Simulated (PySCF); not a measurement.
InEt2(CCH), C6H11In.
Bonds: In1–C2, In1–C9, In1–C16, C2–C3, C9–C10, C16–C17. Hydrogens: H4, H5 on C2; H6, H7, H8 on C3; H11, H12 on C9; H13, H14, H15 on C10; H18 on C17.

Computed by this run: PBE0-D3(BJ)/def2-SVP geometry optimisation, gas phase, def2 core potentials past Kr (PySCF); density fitting, grid level 1; the optimiser is geomeTRIC in internal coordinates, started from a GFN2-xTB structure with every atom displaced at random (about 0.03 Å).

Geometry at step 1:
```
atom  x, y, z in Å
In1     0.1570    0.1375   -0.0971
C2      2.2106   -0.1076    0.5805
C3      2.3612   -1.3591    1.4440
H4      2.5624    0.7977    1.1006
H5      2.8413   -0.1787   -0.3234
H6      3.4219   -1.5138    1.7391
H7      1.8213   -1.2785    2.3978
H8      2.0708   -2.2735    0.9123
C9     -0.9800    1.9861   -0.4171
C10    -2.3278    1.6941   -1.0549
H11    -0.3551    2.6094   -1.0755
H12    -1.0769    2.4906    0.5534
H13    -2.9169    2.6185   -1.2248
H14    -2.2287    1.2213   -2.0450
H15    -2.9482    1.0180   -0.4459
C16    -0.9878   -1.6114   -0.4412
C17    -1.5685   -2.6608   -0.6777
H18    -2.1130   -3.5728   -0.8473
```

Problem. Give the atomic forces at this geometry.

Solution. 
| atom | Fx (eV/Å) | Fy (eV/Å) | Fz (eV/Å) |
| --- | --- | --- | --- |
| In1 | 0.024 | 0.555 | 0.148 |
| C2 | -0.045 | -0.265 | -0.065 |
| C3 | 0.884 | 0.249 | 0.107 |
| H4 | -0.160 | 0.009 | 0.053 |
| H5 | -0.053 | -0.062 | -0.018 |
| H6 | -0.146 | 0.053 | -0.092 |
| H7 | -0.269 | -0.127 | -0.055 |
| H8 | -0.282 | -0.073 | 0.047 |
| C9 | 0.142 | -0.605 | -0.273 |
| C10 | -0.274 | 0.306 | -0.137 |
| H11 | -0.007 | 0.175 | 0.112 |
| H12 | 0.032 | 0.138 | 0.062 |
| H13 | 0.050 | -0.103 | 0.096 |
| H14 | 0.057 | -0.072 | 0.033 |
| H15 | 0.014 | 0.006 | 0.010 |
| C16 | 0.113 | -0.221 | -0.088 |
| C17 | -0.090 | 0.059 | 0.117 |
| H18 | 0.011 | -0.022 | -0.058 |

The largest, 0.92 eV/Å, acts on C3; the rms over all components is 0.209 eV/Å. The forces sum to zero within rounding, as they must for an isolated molecule in no field.

Problem. Give the force on C3 in Eh/bohr and in nN.

Solution. 0.924 eV/Å ÷ 51.422 = 0.01798 Eh/bohr, and 0.924 eV/Å × 1.602 = 1.48 nN.

Problem. How far is this geometry from the end of the optimisation?

Solution. 0.055 eV above it, and 0.069 Å rms away after alignment. The bonds farthest from their final lengths, with half the difference of the two atoms' forces along the bond (positive lengthens):

| bond | now (Å) | final (Å) | force along bond (eV/Å) |
| --- | --- | --- | --- |
| In1–C9 | 2.194 | 2.171 | -0.49 |
| In1–C16 | 2.118 | 2.135 | +0.32 |
| C3–H6 | 1.112 | 1.104 | -0.50 |
| C9–H12 | 1.098 | 1.104 | +0.32 |
| C10–H13 | 1.109 | 1.104 | -0.27 |
| In1–C2 | 2.176 | 2.171 | -0.02 |

The angle farthest from its final value is C2–In1–C16, 117.9° against 113.1°.

Of the 2 listed bonds off by 0.010 Å or more, this force points towards the final length in 2.

What follows is the cost of the whole optimisation. On one thread of an Arm Neoverse V1, no GPU, shared host with 64 logical CPUs at a one-minute load of 21, this took 2.2 min and 0.64 GiB of memory at its peak.
